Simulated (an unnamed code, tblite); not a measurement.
Forces on RuCp2 (C10H10Ru) at its PBE-D4/def2-SVP geometry. The state is a singlet with charge 0.

In the def2 sets Ru takes a core potential; there is no spin–orbit coupling. The xTB rows come from tblite.

GFN2-xTB (tblite), largest force 0.53 eV/Å:

```xyz
21
positions Å, forces eV/Å
Ru    0.000    0.000    0.000   -0.001    0.000    0.000
C    -0.928   -0.326   -1.946   -0.068    0.289    0.309
C    -0.366    1.001   -1.902   -0.263   -0.170    0.293
C    -1.025    1.729   -0.846   -0.034   -0.421   -0.072
C    -1.993    0.851   -0.238    0.301   -0.117   -0.282
C    -1.934   -0.418   -0.917    0.280    0.322   -0.046
H    -0.649   -1.121   -2.648   -0.277    0.418    0.162
H     0.416    1.393   -2.564   -0.497   -0.101    0.145
H    -0.832    2.771   -0.564   -0.239   -0.386   -0.268
H    -2.667    1.109    0.589    0.140   -0.042   -0.507
H    -2.554   -1.296   -0.699    0.116    0.454   -0.241
C     0.370   -1.048    1.876    0.261    0.185   -0.285
C     0.892    0.292    1.968    0.081   -0.278   -0.317
C     1.908    0.445    0.957   -0.271   -0.330    0.034
C     2.014   -0.801    0.240   -0.308    0.101    0.281
C     1.063   -1.724    0.808    0.021    0.420    0.085
H    -0.409   -1.483    2.515    0.495    0.120   -0.134
H     0.580    1.057    2.690    0.291   -0.405   -0.170
H     2.505    1.347    0.774   -0.106   -0.465    0.225
H     2.706   -1.014   -0.584   -0.148    0.023    0.506
H     0.905   -2.762    0.492    0.224    0.384    0.284
```

PBE-D4/def2-TZVP (unnamed code), largest force 0.35 eV/Å:

```
Ru -0.001 0.001 0.000
C 0.003 -0.042 -0.050
C 0.033 0.026 -0.050
C 0.000 0.065 0.003
C -0.049 0.022 0.036
C -0.048 -0.044 0.003
H -0.078 0.246 0.231
H -0.237 -0.128 0.218
H -0.051 -0.333 -0.080
H 0.223 -0.086 -0.251
H 0.206 0.272 -0.059
C -0.033 -0.032 0.046
C -0.006 0.037 0.053
C 0.045 0.047 0.002
C 0.052 -0.016 -0.036
C 0.004 -0.064 -0.008
H 0.235 0.142 -0.211
H 0.087 -0.238 -0.237
H -0.198 -0.280 0.048
H -0.228 0.072 0.251
H 0.040 0.332 0.090
```

r2SCAN-D4/def2-TZVP (unnamed code), largest force 0.59 eV/Å:

```
Ru -0.001 0.001 0.000
C -0.012 0.020 0.016
C -0.024 -0.010 0.013
C -0.007 -0.025 -0.013
C 0.014 -0.003 -0.025
C 0.011 0.025 -0.007
H -0.132 0.417 0.392
H -0.401 -0.217 0.370
H -0.086 -0.565 -0.135
H 0.378 -0.145 -0.425
H 0.349 0.461 -0.100
C 0.024 0.007 -0.014
C 0.012 -0.022 -0.015
C -0.013 -0.023 0.011
C -0.013 0.005 0.024
C 0.009 0.025 0.010
H 0.399 0.240 -0.358
H 0.148 -0.402 -0.402
H -0.337 -0.474 0.081
H -0.387 0.122 0.424
H 0.068 0.563 0.153
```

Wall time of the runs with 21 atoms in the input: PBE-D4/def2-TZVP single point in the unnamed code, 9.5 s on 4 threads; r2SCAN-D4/def2-TZVP single point in the unnamed code, 14 s on 4 threads. They ran on Intel Xeon Platinum 8488C. The hosts were shared, and the unnamed code was a development build.
